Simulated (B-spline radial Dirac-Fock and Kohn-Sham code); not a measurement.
# What relativity does to the binding energies of Fm¹³⁺

System: the Fm¹³⁺ ion in the configuration 1s2 2s2 2p6 3s2 3p6 3d10 4s2 4p6 4d10 4f14 5s2 5p6 5d10 5f5 6s2 6p2.

Both columns are ΔSCF binding energies of the configuration average from a B-spline atomic structure program: non-relativistic Hartree-Fock with a point nucleus, and Dirac-Fock with a finite nucleus and the Coulomb interaction alone, averaged over the two j levels with weights 2j+1.

```
shell  Hartree-Fock (eV)  Dirac-Fock (eV)  shift (eV)  shift (%)
   1s           120364.6         143172.1   +22807.49     +18.95
   2s            21591.6          27991.6    +6399.99     +29.64
   2p            20929.1          23154.1    +2225.08     +10.63
   3s             5840.6           7510.2    +1669.63     +28.59
   3p             5511.6           6156.3     +644.71     +11.70
   3d             4903.5           4871.3      -32.19      -0.66
   4s             1756.5           2227.9     +471.40     +26.84
   4p             1598.7           1774.5     +175.76     +10.99
   4d             1305.9           1293.2      -12.75      -0.98
   4f              895.8            840.9      -54.89      -6.13
   5s              586.2            712.6     +126.33     +21.55
   5p              518.1            560.6      +42.49      +8.20
   5d              395.4            388.6       -6.77      -1.71
   5f              250.7            237.9      -12.88      -5.14
   6s              240.9            276.7      +35.78     +14.85
   6p              218.0            229.5      +11.50      +5.28
```

Relativity binds 1s, 2s, 2p, 3s, 3p, 4s, 4p, 5s, 5p, 6s, 6p more strongly, among those listed most of all 2s in relative terms, and 3d, 4d, 4f, 5d, 5f more weakly, because the contracted s and p shells screen the nucleus better.

Values without a named source are computed, but for edge energies of neutral atoms, which are taken from tables.
